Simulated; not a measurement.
Relative stability

Two relaxed structures of C2H4NSi (charge +1), singlet (PBE0-D4/def2-TZVP; forces vanish, vibrations not checked).

A:

C1  (0.481, 0.408, -0.092)
Si2  (-0.977, 1.344, -0.139)
C3  (0.491, -0.940, 0.110)
N4  (0.495, -2.079, 0.281)
H5  (-2.283, 0.691, 0.043)
H6  (-0.888, 2.793, -0.363)
H7  (1.454, 0.876, -0.226)
H8  (0.517, -3.070, 0.428)
(Å)

B:

C1  (0.459, -2.347, 0.323)
Si2  (0.506, 0.575, -0.119)
C3  (0.436, -1.152, 0.145)
N4  (-0.880, 1.450, -0.161)
H5  (-1.802, 1.050, -0.042)
H6  (-0.898, 2.451, -0.311)
H7  (1.762, 1.302, -0.309)
H8  (0.475, -3.407, 0.482)
(Å)

Program: an electronic-structure code. Basis: def2-TZVPP. Cores are frozen in the correlated methods. B3LYP uses VWN-RPA correlation.

(1) Which structure is lower at CCSD(T), and by how much? (An estimate is asked for; the value comes from the calculation.)

T1 diagnostic: at most 0.017.

## Answers

(1) Computed: B, by 17.95 kcal/mol (electronic energy, against the other). By their contacts, A is C₂H₄NSi ([NH][C][CH][SiH2]), total charge +1 and B is C₂H₄NSi ([CH][C][SiH][NH2]), total charge +1.

All methods give the same order:

```csv
method,E(B) − E(A) (kcal/mol)
PBE-D4,-10.55
r2SCAN-D4,-13.50
PBE0-D4,-12.15
B3LYP-D4,-14.16
wB97M-V,-16.40
HF,-17.70
MP2,-18.97
CCSD,-18.36
CCSD(T),-17.95
```

Labels in which every atom is bracketed show which atoms are joined, not bond orders.

For scale, one of the runs: CCSD(T)/def2-TZVPP, 191 basis functions, launched by `dft run in.yaml --threads 2 --pin off --events-out ev --progress --plain --max-ram 4352MiB`. The run took 59 s on 2 CPU threads of an Intel Xeon Platinum 8259CL (shared host), with 2 GiB of host memory at its peak.
